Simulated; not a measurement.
Values are calculated unless marked as measured or tabulated.
Question: Coulomb parameter of the 6d shell of neutral bohrium in the model configuration [Rn] 5f14 6d3.5 7s2 7p1.5, as a second difference U = [E(n + 0.5) + E(n - 0.5) - 2 E(n)] / (0.5)^2 with all orbitals relaxed. "Bare": the charge of the atom changes with n. "Screened": the 7p shell takes up the change at fixed total charge, which measures U(6d,6d) + U(7p,7p) - 2 U(6d,7p). Code: a radial shooting solver on a logarithmic mesh with Libxc functionals. Model: scalar-relativistic Kohn-Sham, PBE, spin-unpolarised, spherical densities, finite nucleus; Fermi nuclear charge, rms radius 5.97 fm (estimated from 0.836 A^(1/3) + 0.57 fm). Estimate both.

Answer: U(bare) = 7.865 eV, U(screened by 7p) = 1.600 eV, against the Slater integral F0(6d,6d) = 12.080 eV with frozen orbitals. The step up makes a negative ion, whose loosely bound charge lowers the bare value.

Run times: 5 timed runs behind this took 0.16 to 0.17 s of wall time each (median 0.16 s), on one thread (processor not recorded).
